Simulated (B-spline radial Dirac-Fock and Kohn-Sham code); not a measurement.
**Core-level shifts of mendelevium with charge state**

Method: ΔSCF Dirac-Fock with Breit, self-energy and vacuum polarisation, finite nucleus, configuration average. Computed with a radial B-spline solver. Each ion is free and in its tabulated ground configuration. Correlation energy is missing from these numbers.

Reference: Md⁵³⁺, [Kr] 4d10 4f2, with 1s 148211.3 eV, 3p1/2 9645.8 eV, 3p3/2 8174.3 eV, 4s 4406.1 eV, 4p1/2 4206.2 eV, Kα1 (K-L3) 124174.1 eV, Kβ1 (K-M3) 140037.0 eV, Lℓ (L3-M1) 13960.0 eV. Shifts from it, in eV (a dash: the subshell is empty, belongs to an open shell averaged over j, or its hole state is left out as unreliable):

```csv
ion,configuration,1s,3p1/2,3p3/2,4s,4p1/2,Kα1,Kβ1,Lℓ
Md⁵⁴⁺,[Kr] 4d10 4f1,+104.8,+105.9,+104.0,+86.7,+87.0,-2.34,+0.74,+1.55
Md⁵⁵⁺,[Kr] 4d10,+211.0,+213.0,+209.3,+174.2,+174.9,-4.73,+1.66,+3.26
Md⁵⁶⁺,[Kr] 4d9,+326.4,+316.5,+310.2,+256.9,+257.1,-2.65,+16.23,+14.18
Md⁵⁷⁺,[Kr] 4d8,+443.1,+421.0,+411.9,+340.1,+340.0,-0.49,+31.18,+25.35
Md⁵⁸⁺,[Kr] 4d7,+561.0,+526.3,+514.5,+423.8,+423.4,+1.75,+46.50,+36.78
Md⁵⁹⁺,[Kr] 4d6,?,?,?,?,?,?,?,?
```

Question: Give the missing shifts for Md⁵⁹⁺.

Answer: 1s +680.2, 3p1/2 +632.6, 3p3/2 +618.0, 4s +508.2, 4p1/2 +507.4, Kα1 +4.07, Kβ1 +62.20, Lℓ +48.48 (eV).

Over this range K (1s) moves by +680.2 eV and Kα1 by +4.1 eV: a line is a difference of two levels that shift in the same direction.
